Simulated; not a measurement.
A set of 12 reactions (ligand exchange), with CCSD(T)/CBS values in kJ/mol:

```
                                                                        reaction      ΔE
         `F[SiH2]O[SiH](F)F` + `O[SiH](O)O` → `O[SiH](O)O[SiH](F)F` + `O[SiH2]F`    -3.1
            `[NH]=[W](=[NH])([NH2])[F]` + HCl → `[NH]=[W](=[NH])([F])[Cl]` + NH₃   -52.6
                        `N[SiH](Cl)Cl` + `N[SiH2]N` → `N[SiH2]N[SiH](N)Cl` + HCl    16.9
`[SiH3][CH2][GaH][SH]` + `C[SiH2][TeH]` → `C[SiH2][Te][SiH3]` + `[CH3][GaH][SH]`   -56.3
                                     `B[SiH2]C(O)F` + H₂S → `OC(F)[SiH2]S` + BH₃   -80.9
                  `CC(C)[Si](Cl)(Cl)C(C)C` + HCl → `CC(C)[Si](Cl)(Cl)Cl` + `CCC`   -98.5
                     `F[SiH2]OC[SiH3]` + `NC(N)O` → `NC(O)N[SiH3]` + `CO[SiH2]F`   -64.8
                   `C[CH](C)[Ga]([OH])[SH]` + HCl → `[OH][Ga]([SH])[Cl]` + `CCC`  -128.6
                  `C=C[SiH2]S[SiH](F)F` + H₂Se → `F[SiH](F)[SeH]` + `C=C[SiH2]S`    10.7
                  `[F][Ge]([F])([F])[SH]` + HCl → `[F][Ge]([F])([SH])[Cl]` + H–F   -10.3
                   `[SiH3][SiH2][InH2]` + `CCO` → `CC[O][InH2]` + `[SiH3][SiH3]`    -0.9
          `OB/C=[N]/[GeH3]` + `NC1=C[SiH2]1` → `[GeH3][NH]C1=C[SiH2]1` + `N=CBO`   -26.6
```

Isolated molecules relaxed with PBE0-D4/def2-TZVP; ΔE leaves out vibrations. CCSD(T)/CBS is the MP2 limit (def2-TZVPP, def2-QZVPP) plus CCSD(T) − MP2 in def2-TZVPP, frozen cores. This one scheme is used for every species. Functionals use def2-TZVPP. B3LYP here is the variant with VWN-RPA as its local correlation; programs differ in this. def2 core potentials past Kr. For Ga, Ge, In, Se, Te, W outer-core shells are correlated without core-valence functions, which leaves a few kJ/mol of doubt a bond. Scalar relativity is left out up to krypton. One conformer a species, not always the lowest.

(1) Give the mean, mean absolute and largest difference (level minus CCSD(T)/CBS, kJ/mol) for: PBE-D4, r2SCAN-D4, B3LYP-D4, ωB97X-V, ωB97M-V, B2PLYP, B3LYP, CCSD/def2-TZVPP, CCSD(T)/def2-TZVPP, MP2/def2-QZVPP, SCS-MP2/def2-QZVPP, HF/CBS(def2), MP2/CBS(def2), CCSD/CBS(def2). (Estimate.)

The largest T1 diagnostic in the set is 0.020, for `[NH]=[W](=[NH])([NH2])[F]` (customary mark 0.02).

CCSD(T)/CBS is a level of theory with its own doubt, and the functionals carry their triple-zeta basis error, so these figures describe this set and don't rank the functionals.

## Answers

(1) The program gave:
```csv
level,mean,mean absolute,largest
PBE-D4,2.0,3.6,11.3
r2SCAN-D4,-0.4,4.1,-12.0
B3LYP-D4,0.0,2.5,-8.4
ωB97X-V,0.7,3.2,-11.6
ωB97M-V,0.6,3.0,-9.2
B2PLYP,-1.3,4.6,-15.0
B3LYP,-0.3,7.2,-19.1
CCSD/def2-TZVPP,1.3,3.7,-8.7
CCSD(T)/def2-TZVPP,1.1,3.1,5.9
MP2/def2-QZVPP,-2.8,3.3,-11.9
SCS-MP2/def2-QZVPP,-2.4,3.8,-8.7
HF/CBS(def2),-3.5,11.3,-44.3
MP2/CBS(def2),-3.3,4.1,-12.8
CCSD/CBS(def2),0.2,1.9,-4.2
```

Wall times of runs on species here (2 to 23 atoms): PBE-D4/def2-TZVPP single point (43 runs), 0.2 to 14 s each on 2 to 6 threads, plus one NVIDIA H100 GPU for 6 of the runs; wB97X-V/def2-TZVPP single point (43 runs), 0.4 to 29 s each on 2 to 6 threads, plus one NVIDIA H100 GPU for 6 of the runs; wB97M-V/def2-TZVPP single point (43 runs), 0.55 to 19 s each on 2 to 6 threads, plus one NVIDIA H100 GPU for 6 of the runs; PBE0-D4/def2-TZVP vibrational analysis (34 runs), 1.2 s to 5.3 min each on 2 to 4 threads, plus one NVIDIA H100 GPU for 2 of the runs. They ran on various AMD EPYC, Arm Neoverse and Intel Xeon processors (where recorded). Some hosts and some GPUs were shared, and the program was a development build.
